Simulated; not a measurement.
Program: an electronic-structure code. Geometries: PBE0-D4/def2-TZVP. ΔE: electronic, gas phase. CCSD(T)/CBS is the MP2 limit (def2-TZVPP, def2-QZVPP) plus CCSD(T) − MP2 in def2-TZVPP, frozen cores. Functionals use def2-TZVPP. B3LYP here is the variant with VWN-RPA as its local correlation; programs differ in this. def2 core potentials past Kr. For Ga, Sb outer-core shells are correlated without core-valence functions, which leaves a few kJ/mol of doubt a bond. Scalar relativity is left out up to krypton. One conformer a species, not always the lowest.

`CC[CH2][SbH2]` + `[OH][GaH2]` → `[GaH2][O][SbH2]` + `CCC`  (ligand exchange at the Sb–C bond)

`CC[CH2][SbH2]`:

Cartesian coordinates in Å:
```
C 1.495 -0.005 -1.056
C 0.480 -0.265 0.048
C -0.814 0.500 -0.162
Sb -2.334 0.204 1.355
H 1.753 1.057 -1.111
H 2.420 -0.564 -0.888
H 1.100 -0.300 -2.032
H 0.266 -1.337 0.106
H 0.912 0.007 1.017
H -1.282 0.229 -1.113
H -0.632 1.579 -0.199
H -1.231 0.390 2.652
H -2.132 -1.496 1.382
```

`[OH][GaH2]`:

Z-matrix (Å, degrees):
```
Ga
O 1 1.788
H 1 1.565 2 117.5
H 1 1.556 2 113.8 3 180.0
H 2 0.959 1 114.1 3 0.0
```

`[GaH2][O][SbH2]`:

Z-matrix (Å, degrees):
```
Ga
O 1 1.785
H 1 1.559 2 114.3
H 1 1.565 2 116.7 3 179.4
Sb 2 1.955 1 130.9 3 177.5
H 5 1.725 2 97.2 1 18.9
H 5 1.723 2 96.6 1 -71.5
```

`CCC`:

Cartesian coordinates in Å:
```
C 0.057 0.233 1.263
C 0.427 -0.439 -0.049
C -0.373 0.092 -1.226
H -1.001 0.081 1.497
H 0.229 1.312 1.214
H 0.642 -0.161 2.097
H 1.496 -0.299 -0.242
H 0.276 -1.520 0.038
H -0.094 -0.401 -2.160
H -0.214 1.166 -1.357
H -1.445 -0.064 -1.075
```

(1) Is it downhill or uphill in electronic energy at CCSD(T)/CBS, and by how much? (An estimate is asked.)

(2) What do these levels give: r2SCAN-D4, B3LYP-D4, B2PLYP, HF/def2-TZVPP, CCSD/def2-TZVPP, MP2/def2-QZVPP? (An estimate is asked.)

Largest T1 diagnostic among the species: 0.016.

## Answers

(1) The calculation gave: Downhill: ΔE = -0.28 eV.

(2) Computed: r2SCAN-D4 -0.32, B3LYP-D4 -0.37, B2PLYP -0.36, HF/def2-TZVPP -0.46, CCSD/def2-TZVPP -0.27, MP2/def2-QZVPP -0.24 eV.

In def2-TZVPP, CCSD(T) changes the Hartree–Fock value by +0.21 eV (the triples alone add +0.01 eV) and MP2 changes it by +0.25 eV.

Wall times of runs on species here (5 to 13 atoms): PBE0-D4/def2-TZVPP single point (4 runs), 2.3 to 4 s each on 2 to 4 threads; CCSD(T)/def2-QZVPP single point, 4.3 s on one NVIDIA H100 GPU, with 2 threads; B3LYP-D4/def2-TZVPP single point (4 runs), 2.7 to 6.5 s each on 2 to 4 threads; PBE0-D4/def2-TZVP relaxation (4 runs), 12 s to 2 min each on 2 to 4 threads; CCSD(T)/def2-TZVPP single point (4 runs), 14 s to 3.1 min each on 2 to 4 threads; PBE0-D4/def2-TZVP vibrational analysis (3 runs), 75 s to 2.1 min each on 2 threads. They ran on Intel Xeon Platinum 8259CL or Intel Xeon Platinum 8375C (where recorded). Some hosts and some GPUs were shared, so the times are rough. The program was a development build.
